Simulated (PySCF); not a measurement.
# Finite-field polarisability of C²⁺ (carbon, charge +2)

[He] 2s2, closed-shell 1S. Computed with PySCF 2.14 in aug-cc-pVDZ, with no relativity, point nucleus. Frozen: 1s2. Energy changes in a uniform field (μhartree):

```json
{"axis": "x", "F (au)": "0.0066", "HF": "-99.111", "MP2": "-92.608", "CCSD": "-82.653", "CCSD(T)": "-82.653"}
{"axis": "x", "F (au)": "0.0132", "HF": "-396.445", "MP2": "-370.447", "CCSD": "-330.650", "CCSD(T)": "-330.650"}
```

Derive α along x at CCSD(T) from the two fields.

With ΔE = −αF²/2 − γF⁴/24, α = −(16 ΔE(F) − ΔE(2F))/(6F²) = 3.795 bohr³.

And the mean polarisability at each level?

HF 4.551, MP2 4.252, CCSD 3.795, CCSD(T) 3.795 bohr³.

A double-zeta set is small for polarisabilities.
